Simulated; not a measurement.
**Nudged elastic band run: Cl3FH2OZr**

Input:

```yaml
crystal:
  periodic: [false, false, false]
  atoms:
    - { symbol: Zr, position_ang: [0.041214, -0.188814, 0.001305] }
    - { symbol: O, position_ang: [-0.128157, -0.203505, 1.991949] }
    - { symbol: H, position_ang: [-0.565068, 0.340081, 2.658216] }
    - { symbol: Cl, position_ang: [2.14182, 0.37519, -0.904487] }
    - { symbol: Cl, position_ang: [-1.243387, 1.746274, -0.383674] }
    - { symbol: Cl, position_ang: [-1.131533, -1.857245, -1.179861] }
    - { symbol: F, position_ang: [1.162666, -1.964753, 1.160085] }
    - { symbol: H, position_ang: [0.775544, -1.504928, 1.926369] }
basis:
  gaussian: { orbitals: def2-SVP }
hamiltonian:
  xc: b3lyp
neb:
  order_check: false
  images: 9
  f_tol: 0.03
  max_iterations: 58
  final_atoms:
    - { symbol: Zr, position_ang: [0.4967304, -0.17121371, -0.06948473] }
    - { symbol: O, position_ang: [-0.48931471, -0.59109844, 2.05253749] }
    - { symbol: H, position_ang: [-1.29109479, -1.13278468, 2.10540979] }
    - { symbol: Cl, position_ang: [1.71335114, -0.18047481, -2.09049747] }
    - { symbol: Cl, position_ang: [-0.19312478, 2.0771433, 0.10660215] }
    - { symbol: Cl, position_ang: [-1.24812857, -1.69771745, -0.66648991] }
    - { symbol: F, position_ang: [1.93229371, -0.65836054, 1.10387624] }
    - { symbol: H, position_ang: [0.13238661, -0.90319366, 2.72794844] }
  initial_path:
    images:
      - { positions_ang: [[0.041214, -0.188814, 0.001305], [-0.128157, -0.203505, 1.991949], [-0.565068, 0.340081, 2.658216], [2.14182, 0.37519, -0.904487], [-1.243387, 1.746274, -0.383674], [-1.131533, -1.857245, -1.179861], [1.162666, -1.964753, 1.160085], [0.775544, -1.504928, 1.926369]] }
      - { positions_ang: [[0.02986796, -0.14877031, 0.00314723], [-0.09782631, -0.17018549, 2.07950307], [-0.62745086, 0.20481529, 2.68166757], [2.18283052, 0.31168244, -0.89681623], [-1.24282265, 1.81085093, -0.46056142], [-1.14339491, -1.89425698, -1.11409272], [1.17166879, -1.9307581, 1.06283952], [0.78022644, -1.44107778, 1.91421498]] }
      - { positions_ang: [[0.01852192, -0.10872662, 0.00498947], [-0.06749561, -0.13686599, 2.16705713], [-0.68983371, 0.06954958, 2.70511913], [2.22384104, 0.24817489, -0.88914545], [-1.24225829, 1.87542786, -0.53744884], [-1.15525681, -1.93126896, -1.04832444], [1.18067158, -1.89676321, 0.96559404], [0.78490889, -1.37722755, 1.90206095]] }
      - { positions_ang: [[0.00717588, -0.06868293, 0.0068317], [-0.03716492, -0.10354648, 2.2546112], [-0.75221657, -0.06571613, 2.7285707], [2.26485155, 0.18466733, -0.88147468], [-1.24169394, 1.94000479, -0.61433626], [-1.16711872, -1.96828094, -0.98255615], [1.18967437, -1.86276831, 0.86834856], [0.78959133, -1.31337733, 1.88990693]] }
      - { positions_ang: [[-0.00417016, -0.02863924, 0.00867393], [-0.00683423, -0.07022697, 2.34216527], [-0.81459942, -0.20098184, 2.75202226], [2.30586207, 0.12115978, -0.8738039], [-1.24112959, 2.00458172, -0.69122368], [-1.17898062, -2.00529292, -0.91678787], [1.19867717, -1.82877342, 0.77110308], [0.79427378, -1.2495271, 1.8777529]] }
      - { positions_ang: [[-0.01551619, 0.01140445, 0.01051616], [0.02349646, -0.03690746, 2.42971933], [-0.87698228, -0.33624755, 2.77547383], [2.34687259, 0.05765222, -0.86613313], [-1.24056523, 2.06915865, -0.7681111], [-1.19084253, -2.0423049, -0.85101959], [1.20767996, -1.79477852, 0.67385761], [0.79895622, -1.18567688, 1.86559888]] }
      - { positions_ang: [[0.08693312, -0.02511918, -0.00548402], [-0.07906577, -0.14774566, 2.35428297], [-0.95980478, -0.49555498, 2.64146102], [2.2201683, 0.01002682, -1.111006], [-1.03107714, 2.07075558, -0.59316845], [-1.20229973, -1.97338741, -0.81411365], [1.35260271, -1.56749493, 0.75986133], [0.6656423, -1.12918024, 2.03806879]] }
      - { positions_ang: [[0.18938244, -0.06164281, -0.02148419], [-0.181628, -0.25858385, 2.2788466], [-1.04262728, -0.65486241, 2.50744821], [2.09346401, -0.03759859, -1.35587887], [-0.82158905, 2.07235251, -0.4182258], [-1.21375694, -1.90446992, -0.77720772], [1.49752546, -1.34021133, 0.84586506], [0.53232838, -1.07268359, 2.21053871]] }
      - { positions_ang: [[0.29183176, -0.09816644, -0.03748437], [-0.28419024, -0.36942205, 2.20341023], [-1.12544979, -0.81416983, 2.3734354], [1.96675972, -0.085224, -1.60075173], [-0.61210096, 2.07394944, -0.24328315], [-1.22521415, -1.83555243, -0.74030178], [1.64244821, -1.11292774, 0.93186879], [0.39901445, -1.01618695, 2.38300862]] }
      - { positions_ang: [[0.39428108, -0.13469008, -0.05348455], [-0.38675247, -0.48026024, 2.12797386], [-1.20827229, -0.97347726, 2.2394226], [1.84005543, -0.1328494, -1.8456246], [-0.40261287, 2.07554637, -0.0683405], [-1.23667136, -1.76663494, -0.70339585], [1.78737096, -0.88564414, 1.01787251], [0.26570053, -0.95969031, 2.55547853]] }
      - { positions_ang: [[0.4967304, -0.17121371, -0.06948473], [-0.48931471, -0.59109844, 2.05253749], [-1.29109479, -1.13278468, 2.10540979], [1.71335114, -0.18047481, -2.09049747], [-0.19312478, 2.0771433, 0.10660215], [-1.24812857, -1.69771745, -0.66648991], [1.93229371, -0.65836054, 1.10387624], [0.13238661, -0.90319366, 2.72794844]] }
```

Run as:

```bash
$ dft run input.yaml --threads 4 --pin off --max-ram 5120MiB --backend cpu --events-out ev --progress --plain --runs-dir out
```

Output, in part (warnings, iteration lines, the closing report on the highest movable image, with atoms numbered from 0):

```
NEB end point (image 0): max|allowed force component| = 2.125e-2 eV/Å (the criterion of neb.relax_end_points is 1.000e-2)
NEB end point (image 10): max|allowed force component| = 2.340e-2 eV/Å (the criterion of neb.relax_end_points is 1.000e-2)
NEB iter   1: max|band force component| = 8.106e0 eV/Å  barrier→ = 3.0886 eV  barrier← = 3.8579 eV  Δτ_max = 0.2000 Å  (325 SCF iters)
NEB iter   2: max|band force component| = 3.187e0 eV/Å  barrier→ = 1.5350 eV  barrier← = 2.3044 eV  Δτ_max = 0.2000 Å  (318 SCF iters)
NEB iter   3: max|band force component| = 2.475e0 eV/Å  barrier→ = 0.6231 eV  barrier← = 1.3925 eV  Δτ_max = 0.2000 Å  (305 SCF iters)
NEB iter   4: max|band force component| = 6.472e0 eV/Å  barrier→ = 0.4614 eV  barrier← = 1.2308 eV  Δτ_max = 0.1014 Å  (290 SCF iters)
NEB iter   5: max|band force component| = 8.978e-1 eV/Å  barrier→ = 0.1158 eV  barrier← = 0.8852 eV  Δτ_max = 0.2000 Å  (285 SCF iters)
NEB iter   6: max|band force component| = 1.706e0 eV/Å  barrier→ = 0.1080 eV  barrier← = 0.8773 eV  Δτ_max = 0.1008 Å  (288 SCF iters)
NEB iter   7: max|band force component| = 1.434e0 eV/Å  barrier→ = 0.1062 eV  barrier← = 0.8756 eV  Δτ_max = 0.1012 Å  (278 SCF iters)
NEB iter   8: max|band force component| = 6.741e-1 eV/Å  barrier→ = 0.0851 eV  barrier← = 0.8545 eV  Δτ_max = 0.1914 Å  (281 SCF iters)
NEB iter   9: max|band force component| = 1.121e0 eV/Å  barrier→ = 0.0964 eV  barrier← = 0.8658 eV  Δτ_max = 0.1009 Å  (282 SCF iters)
NEB iter  10: max|band force component| = 3.013e-1 eV/Å  barrier→ = 0.0844 eV  barrier← = 0.8538 eV  CI = image 2  Δτ_max = 0.1900 Å  (288 SCF iters)
NEB iter  11: max|band force component| = 5.302e-1 eV/Å  barrier→ = 0.0622 eV  barrier← = 0.8316 eV  CI = image 2  Δτ_max = 0.1002 Å  (282 SCF iters)
NEB iter  12: max|band force component| = 3.089e-1 eV/Å  barrier→ = 0.0539 eV  barrier← = 0.8233 eV  CI = image 2  Δτ_max = 0.1000 Å  (287 SCF iters)
NEB iter  13: max|band force component| = 4.930e-1 eV/Å  barrier→ = 0.0474 eV  barrier← = 0.8168 eV  CI = image 2  Δτ_max = 0.0501 Å  (287 SCF iters)
NEB iter  14: max|band force component| = 2.910e-1 eV/Å  barrier→ = 0.0448 eV  barrier← = 0.8142 eV  CI = image 2  Δτ_max = 0.0502 Å  (286 SCF iters)
NEB iter  15: max|band force component| = 7.241e-2 eV/Å  barrier→ = 0.0428 eV  barrier← = 0.8122 eV  CI = image 2  Δτ_max = 0.1007 Å  (280 SCF iters)
NEB iter  16: max|band force component| = 1.517e-1 eV/Å  barrier→ = 0.0408 eV  barrier← = 0.8102 eV  CI = image 2  Δτ_max = 0.0502 Å  (287 SCF iters)
NEB iter  17: max|band force component| = 1.071e-1 eV/Å  barrier→ = 0.0404 eV  barrier← = 0.8098 eV  CI = image 2  Δτ_max = 0.0501 Å  (287 SCF iters)
NEB iter  18: max|band force component| = 1.063e-1 eV/Å  barrier→ = 0.0402 eV  barrier← = 0.8096 eV  CI = image 2  Δτ_max = 0.0250 Å  (296 SCF iters)
NEB iter  19: max|band force component| = 4.562e-2 eV/Å  barrier→ = 0.0402 eV  barrier← = 0.8095 eV  CI = image 2  Δτ_max = 0.0321 Å  (256 SCF iters)
NEB iter  20: max|band force component| = 4.015e-2 eV/Å  barrier→ = 0.0401 eV  barrier← = 0.8095 eV  CI = image 2  Δτ_max = 0.0058 Å  (264 SCF iters)
NEB iter  21: max|band force component| = 2.364e-2 eV/Å  barrier→ = 0.0401 eV  barrier← = 0.8095 eV  CI = image 2  Δτ_max = 0.0000 Å  (490 SCF iters)
Total energy: -43639.87595820 eV, -1603.7358612935 hartree
Atom 0 at     0.100700    -0.283946    -0.031771 Å, force     0.001543    -0.001719     0.002094 eV/Å
Atom 1 at    -0.103593    -0.237965     2.027955 Å, force     0.006164    -0.000782    -0.003318 eV/Å
Atom 2 at    -0.502248     0.288784     2.729659 Å, force    -0.002788    -0.002672     0.000438 eV/Å
Atom 3 at     2.133956     0.349771    -1.026070 Å, force     0.000101    -0.000009    -0.000667 eV/Å
Atom 4 at    -1.212154     1.661333    -0.269970 Å, force    -0.000144    -0.000239     0.000379 eV/Å
Atom 5 at    -1.093237    -1.867086    -1.293743 Å, force    -0.000045     0.000108     0.000096 eV/Å
Atom 6 at     1.100111    -1.879424     1.173246 Å, force    -0.005942     0.004575     0.002292 eV/Å
Atom 7 at     0.629562    -1.289167     1.960596 Å, force     0.001112     0.000738    -0.001313 eV/Å
Dipole moment:    -0.112195     0.085104     0.734740 e Å
```

It converged. Beside the main top the profile has a ripple of under 15 meV (maxima at images 2, 8), which may be a very shallow well or noise. A vibrational analysis at the climbing image gives one clearly imaginary mode, 436i cm⁻¹: a first-order saddle point. The orbitals stay closed-shell, which can raise the energy where a bond breaks towards radicals; this wasn't checked here.

Final band (atoms are numbered from 1 in the order of the input):

```tsv
image	path coordinate (Å)	energy (eV)	F7–H8 (Å)	O2–H8 (Å)
0	0.00	0.000	0.97	1.59
1	0.20	0.014	1.01	1.45
2	0.41	0.040	1.09	1.28
3	1.00	-0.481	1.71	0.99
4	1.60	-0.669	2.25	0.97
5	2.19	-0.693	2.39	0.97
6	2.78	-0.733	2.41	0.97
7	3.38	-0.769	2.44	0.97
8	3.97	-0.758	2.57	0.97
9	4.57	-0.761	2.45	0.97
10	5.16	-0.769	2.44	0.97
```

Time of the run: 11 min on 4 threads of Intel(R) Xeon(R) Platinum 8259CL CPU @ 2.50GHz (Skylake/Cascade Lake), with other jobs on the host, peak memory 0.38 GiB.
